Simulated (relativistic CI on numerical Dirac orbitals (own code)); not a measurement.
Rg LXXXVII: sensitivity of the levels to the model

Base calculation: Dirac-Coulomb-Breit CI, orbitals from a KLI potential per configuration, model QED (radiative potential, 1s self-energy scaled to tabulated hydrogen-like ionisation energies up to Z = 110 and extrapolated), unscaled Slater integrals.

Configurations in the expansion (outside the closed core [Ne]): 3s2.3p6.3d7, 3s2.3p5.3d8, 3s2.3p4.3d9, 3s.3p6.3d8, 3p6.3d9, 3s2.3p6.3d6.4s, 3s.3p5.3d9, 3s2.3p6.3d6.4p, 3s2.3p6.3d6.4d, 3s2.3p4.3d8.4s, 3s2.3p5.3d7.4s, 3s2.3p6.3d6.4f, 3s2.3p6.3d5.4s2, 3s2.3p4.3d8.4p, 3s2.3p5.3d7.4p, 3s2.3p6.3d6.5s. Levels of other configurations are missing.

Variants: (1) one mean potential for all configurations. Shifts of the energy above 3s2.3p6.3d7 4F_9/2, in eV, for the lowest level and the first level of each name with at least 55 % of one term (blank where a level changes its place among those of its configuration and J or its character, or is not in the variant):

| Level | Base | Δ(1) |
| --- | --- | --- |
| 3s2.3p6.3d7 4F_9/2 | 0.00 | 0.00 |
| 3s2.3p6.3d7 4F_7/2 | 462.85 | 0.00 |
| 3s2.3p6.3d7 2H_11/2 | 483.34 | 0.00 |
| 3s2.3p6.3d7 2F_7/2 | 499.89 | 0.00 |
| 3s2.3p6.3d7 2F_5/2 | 506.08 | 0.00 |
| 3s2.3p6.3d7 2D_3/2 | 540.30 | -0.01 |
| 3s2.3p6.3d7 4F_5/2 | 936.32 | +0.01 |
| 3s2.3p5.3d8 4G°_11/2 | 1058.57 | -1.00 |
| 3s2.3p5.3d8 4F°_9/2 | 1089.76 | -1.00 |
| 3s2.3p5.3d8 2P°_1/2 | 1113.07 | -1.00 |
| 3s2.3p5.3d8 2P°_3/2 | 1139.75 | -1.00 |
| 3s2.3p5.3d8 4G°_9/2 | 1532.86 | -1.00 |
| 3s2.3p5.3d8 2H°_11/2 | 1563.49 | -1.00 |
| 3s2.3p5.3d8 2G°_9/2 | 1599.43 | -0.99 |
| 3s2.3p5.3d8 2F°_5/2 | 1622.69 | -0.99 |
| 3s2.3p5.3d8 4D°_1/2 | 2044.69 | -0.99 |
| 3s2.3p4.3d9 4F_9/2 | 2180.72 | -1.66 |
| 3s2.3p4.3d9 2P_1/2 | 2199.51 | -1.66 |
| 3s2.3p4.3d9 2D_5/2 | 2230.99 | -1.65 |
| 3s2.3p4.3d9 4P_1/2 | 2684.90 | -1.71 |
| 3s2.3p4.3d9 2D_3/2 | 2720.66 | -1.70 |

At this charge energies of transitions that change n are usually good to better than 1 %, and those within a shell (Δn = 0) to a few per cent.

Ionisation energy from the two ground configurations alone: base 12653.4 eV.

LS names give the leading component of a level, which can be under half, so a name can repeat, a term be missing and a line seem to break the LS rules.

Cost: of two timed runs behind this, the shorter took 1.8 s of wall time and the longer 2.2 s, on one thread (processor not recorded).
